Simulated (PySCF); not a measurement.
# Radial density of Rn⁷⁸⁺ (radon, charge +78)

UHF, [He] 2s2 2p4, high-spin 3P determinant. All numbers are calculated (PySCF 2.14, the non-relativistic Hamiltonian (point nucleus), in an even-tempered Gaussian basis (17 s from 60 bohr⁻², ratio 2.2; 10 p from 78 bohr⁻², ratio 2.2; 5 d from 300 bohr⁻², ratio 2.4; 5 f from 450 bohr⁻², ratio 2.4; 4 g from 680 bohr⁻², ratio 2.4)).

```
r (bohr)  4πr²ρ (e/bohr)  4πr²(ρα − ρβ)
0.000301          0.4852         0.0000
0.000507           1.325         0.0000
0.000853           3.532         0.0001
 0.00143           9.043         0.0012
 0.00241           21.62         0.0093
 0.00406           46.09         0.0657
 0.00683           81.10         0.4154
  0.0115           104.5         2.2403
  0.0193           88.25         9.2506
  0.0325           75.02        24.5452
  0.0546           93.20        31.1511
  0.0919           41.36        11.4891
   0.155           2.171         0.5319
   0.260        0.004146         0.0009
```

A non-relativistic calculation at this Z misses sizeable relativistic shifts. Spin-orbit coupling is strong in this species (close to jj coupling), so the high-spin LS determinant is a model state, not a physical level.
